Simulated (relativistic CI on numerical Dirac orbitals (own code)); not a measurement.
# Calculated levels, No82+

Method of calculation: Dirac-Coulomb-Breit CI, separate exchange-only KLI orbitals for each configuration, a model potential for QED, unscaled Slater integrals (own radial code, finite nucleus).

CI space (outside the closed core [Ne]): 3s2.3p6.3d2, 3s2.3p5.3d3, 3s.3p6.3d3, 3s2.3p6.3d.4s, 3s2.3p6.3d.4p, 3s2.3p6.3d.4d, 3s2.3p5.3d2.4s, 3s2.3p6.3d.4f, 3s2.3p5.3d2.4p, 3s2.3p6.4s2, 3s2.3p5.3d2.4d, 3s2.3p6.4s.4p, 3s.3p6.3d2.4s, 3s2.3p6.3d.5s, 3s2.3p6.3d.5p, 3s2.3p6.4p.4d, 3s.3p6.3d2.4p, 3s2.3p6.3d.5d, 3s2.3p6.3d.5f, 3s2.3p6.3d.5g, 3s2.3p6.3d.6p, 3s2.3p6.3d.6f, 3p6.3d4, 3p5.3d5, 3p5.3d4.4s, 3s2.3p6.4s.4d, 3s2.3p5.4s2.4d, 3s2.3p6.4p2, 3s2.3p5.4s.4p2, 3p6.3d3.4s, 3p5.3d3.4s2, 3s.3p6.3d.4s2, 3s.3p6.4s2.4p, 3s.3p6.4s2.4d. Double excitations out of closed p, d and f shells are left out; levels of such configurations are missing from the list, as are those of other unlisted configurations, and high levels can miss mixing partners. These lack a partner that the ground configuration has and come out too high: 3s2.3p5.3d2.4p, 3s2.3p5.3d2.4d.

The lowest level is 3s2.3p6.3d2 3F_2, with 69 % of that term; Hund's rules for 3s2.3p6.3d2 give 3F with J = 2, in agreement.

| No. | Configuration | Term | J | E (10³ cm⁻¹) | % | Landé g |
| --- | --- | --- | --- | --- | --- | --- |
| 1 | 3s2.3p6.3d2 | 3F | 2 | 0.0 | 69 | 0.763 |
| 2 | 3s2.3p6.3d2 | 3P | 0 | 313.9 | 64 |  |
| 3 | 3s2.3p6.3d2 | 3F | 3 | 2672.4 | 100 | 1.058 |
| 4 | 3s2.3p6.3d2 | 3P | 2 | 2800.8 | 50 | 1.146 |
| 5 | 3s2.3p6.3d2 | 1G | 4 | 2837.4 | 77 | 1.032 |
| 6 | 3s2.3p6.3d2 | 3P | 1 | 2875.7 | 100 | 1.477 |
| 7 | 3p5.3d3(2D) | 3D° | 2 | 3404.0 | 28 | 1.054 |
| 8 | 3p5.3d3(2D) | 3P° | 1 | 3496.8 | 25 | 1.025 |
| 9 | 3p5.3d3(2D) | 3F° | 3 | 3520.4 | 26 | 1.039 |
| 10 | 3p5.3d3(2D) | 3P° | 0 | 3524.4 | 52 |  |
| 11 | 3s2.3p6.3d2 | 3F | 4 | 5439.6 | 77 | 1.168 |
| 12 | 3s2.3p6.3d2 | 1D | 2 | 5558.3 | 48 | 1.181 |
| 13 | 3s2.3p6.3d2 | 1S | 0 | 5859.2 | 64 |  |
| 14 | 3p5.3d3(4F) | 5F° | 3 | 5953.2 | 38 | 1.233 |
| 15 | 3p5.3d3(4F) | 5G° | 4 | 6017.7 | 33 | 1.162 |
| 16 | 3p5.3d3(2P) | 3P° | 2 | 6043.4 | 22 | 1.356 |
| 17 | 3p5.3d3(2G) | 3H° | 6 | 6089.3 | 41 | 1.081 |
| 18 | 3p5.3d3(4F) | 5D° | 2 | 6096.4 | 39 | 1.202 |
| 19 | 3p5.3d3(2F) | 3G° | 5 | 6105.1 | 34 | 1.112 |
| 20 | 3p5.3d3(4F) | 5D° | 1 | 6105.8 | 39 | 0.982 |
| 21 | 3p5.3d3(4F) | 3G° | 3 | 6130.3 | 42 | 1.037 |
| 22 | 3p5.3d3(2G) | 3F° | 4 | 6132.3 | 26 | 1.028 |
| 23 | 3p5.3d3(4F) | 5D° | 0 | 6135.1 | 42 |  |
| 24 | 3p5.3d3(4F) | 3G° | 4 | 6206.9 | 37 | 1.073 |
| 25 | 3p5.3d3(4P) | 3D° | 2 | 6238.9 | 34 | 1.192 |
| 26 | 3p5.3d3(2P) | 3S° | 1 | 6254.3 | 32 | 1.617 |
| 27 | 3p5.3d3(2G) | 3G° | 3 | 6263.5 | 27 | 1.101 |
| 28 | 3p5.3d3(2G) | 1H° | 5 | 6295.0 | 33 | 1.044 |
| 29 | 3p5.3d3(2D) | 3F° | 4 | 6479.1 | 48 | 1.189 |
| 30 | 3p5.3d3(2D) | 3P° | 2 | 6532.2 | 26 | 1.139 |
| 31 | 3p5.3d3(2H) | 3G° | 3 | 6621.3 | 49 | 0.907 |
| 32 | 3p5.3d3(4P) | 3D° | 1 | 6625.1 | 47 | 0.701 |
| 33 | 3p5.3d3(4F) | 3F° | 2 | 6652.4 | 46 | 0.867 |
| 34 | 3p5.3d3(2D) | 3D° | 3 | 6672.1 | 41 | 1.162 |
| 35 | 3p5.3d3(2F) | 3D° | 1 | 6978.3 | 34 | 0.998 |
| 36 | 3p5.3d3(4F) | 5F° | 4 | 8640.4 | 35 | 1.232 |
| 37 | 3p5.3d3(4F) | 5G° | 5 | 8686.7 | 51 | 1.200 |
| 38 | 3p5.3d3(4F) | 5G° | 6 | 8724.5 | 47 | 1.160 |
| 39 | 3p5.3d3(2D) | 3D° | 2 | 8734.5 | 31 | 1.154 |
| 40 | 3p5.3d3(2H) | 3I° | 7 | 8794.3 | 100 | 1.117 |
| 41 | 3p5.3d3(4F) | 3G° | 5 | 8828.0 | 37 | 1.138 |
| 42 | 3p5.3d3(2H) | 3G° | 3 | 8836.1 | 24 | 1.136 |
| 43 | 3p5.3d3(2D) | 3F° | 4 | 8839.9 | 29 | 1.195 |
| 44 | 3p5.3d3(2D) | 3P° | 1 | 8850.3 | 60 | 1.478 |
| 45 | 3p5.3d3(2P) | 3D° | 2 | 8857.7 | 32 | 1.371 |
| 46 | 3p5.3d3(2D) | 3D° | 3 | 8919.9 | 40 | 1.260 |
| 47 | 3p5.3d3(4F) | 3F° | 4 | 8954.7 | 44 | 1.138 |
| 48 | 3p5.3d3(2H) | 3H° | 6 | 8955.6 | 70 | 1.093 |
| 49 | 3p5.3d3(2F) | 3G° | 5 | 8980.2 | 67 | 1.114 |
| 50 | 3p5.3d3(2F) | 3F° | 3 | 8987.8 | 45 | 1.208 |
| 51 | 3p5.3d3(2F) | 1G° | 4 | 8992.8 | 36 | 1.123 |
| 52 | 3p5.3d3(4P) | 3D° | 1 | 8999.7 | 54 | 0.796 |
| 53 | 3p5.3d3(2D) | 3P° | 0 | 9076.2 | 75 |  |
| 54 | 3p5.3d3(2F) | 3F° | 2 | 9096.0 | 41 | 0.943 |
| 55 | 3p5.3d3(4F) | 3G° | 3 | 9138.7 | 24 | 1.164 |
| 56 | 3p5.3d3(2F) | 3F° | 4 | 9195.8 | 44 | 1.117 |
| 57 | 3p5.3d3(2H) | 1H° | 5 | 9256.8 | 45 | 1.055 |
| 58 | 3p5.3d3(2D) | 1D° | 2 | 9259.0 | 25 | 1.241 |
| 59 | 3p5.3d3(2D) | 3D° | 1 | 9347.7 | 41 | 1.027 |
| 60 | 3p5.3d3(4P) | 3D° | 2 | 9354.2 | 54 | 1.153 |
| 61 | 3p5.3d3(2D) | 3F° | 3 | 9370.9 | 37 | 1.062 |
| 62 | 3p5.3d3(2G) | 3F° | 3 | 9412.8 | 33 | 1.032 |
| 63 | 3p5.3d3(4P) | 3S° | 1 | 9442.9 | 23 | 1.321 |
| 64 | 3p5.3d3(2D) | 3D° | 2 | 9448.5 | 44 | 1.058 |
| 65 | 3p5.3d3(2H) | 1G° | 4 | 9467.3 | 50 | 1.019 |
| 66 | 3p5.3d3(2D) | 3D° | 2 | 9500.3 | 49 | 1.066 |
| 67 | 3p5.3d3(2D) | 1F° | 3 | 9557.2 | 46 | 1.051 |
| 68 | 3p5.3d3(2D) | 3P° | 0 | 9563.0 | 87 |  |
| 69 | 3p5.3d3(2F) | 3D° | 1 | 9564.4 | 42 | 1.117 |
| 70 | 3p5.3d3(2G) | 3H° | 6 | 11424.8 | 46 | 1.199 |

Energies count from the lowest computed level; ° marks odd parity. Percentages are summed over parent terms; the parents shown are those of the largest component, closed shells are left out there.

The mean weight of the leading LS term, summed over parents, in these 70 levels is 46 %, and that of the leading jj configuration (from the same eigenvectors) 100 %, so jj coupling describes them better and the LS labels are nominal.

At this charge energies of transitions that change n are usually good to better than 1 %, and those within a shell (Δn = 0) to a few per cent.

LS names give the leading component of a level, which can be under half, so a name can repeat, a term be missing and a line seem to break the LS rules.

The calculation behind this needed 7.3 s of wall time on one thread of AMD EPYC 7R43 (Zen 3). The host was shared with other jobs, which can slow a run.
